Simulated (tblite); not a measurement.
Level: GFN2-xTB in tblite, geometry and Hessian alike; calculated harmonic values, unscaled, isolated species. The method is semi-empirical: single wavenumbers can be off by several per cent or more. Modes of hydrogen on boron and silicon can be 10 to 20 % off. One conformer each. Thermal functions are those of the rigid rotor and harmonic oscillator, without mixing of conformers.

Problem. Order these by their heat capacity Cp at 298.15 K, highest first (J/(mol K)).
A. `C=CCNC(=O)C#CCF`
B. `F[Si]1(C)C[SiH2]C1`
C. `CCC1=CS[C@@H](F)[SiH2]1`
D. `F[C@@H]1C[SiH2]C[SiH2]1`
E. `BCN(C)[SiH2]N(C)C`

Solution. E (193.9), A (169.5), C (159.7), B (146.5), D (140.6).

| SMILES | atoms | mass (u) | symmetry number | modes under 300 cm⁻¹ | ZPE (kJ/mol) | S translation (J/(mol K)) | S rotation | S vibration | S | Cp |
| --- | --- | --- | --- | --- | --- | --- | --- | --- | --- | --- |
| BCN(C)[SiH2]N(C)C | 23 | 130.11 | 1 | 12 | 493.4 | 169.6 | 122.0 | 158.9 | 450.5 | 193.9 |
| C=CCNC(=O)C#CCF | 18 | 141.06 | 1 | 9 | 349.6 | 170.6 | 129.0 | 164.0 | 463.6 | 169.5 |
| CCC1=CS[C@@H](F)[SiH2]1 | 17 | 148.02 | 1 | 7 | 325.2 | 171.2 | 123.6 | 117.4 | 412.1 | 159.7 |
| C[Si]1(F)C[SiH2]C1 | 15 | 120.02 | 1 | 6 | 286.3 | 168.6 | 117.3 | 103.5 | 389.3 | 146.5 |
| F[C@@H]1C[SiH2]C[SiH2]1 | 15 | 120.02 | 1 | 3 | 278.0 | 168.6 | 116.8 | 81.2 | 366.6 | 140.6 |

Entropies and Cp are for 298.15 K and 1 bar.

Run times: 5 timed runs behind this (GFN2-xTB harmonic vibrations; inputs of 15 to 23 atoms) took 0.47 to 1.6 s of wall time each (median 0.74 s), on one thread of various AMD EPYC, Arm Neoverse and Intel Xeon processors. The hosts were shared with other jobs, which can slow a run.
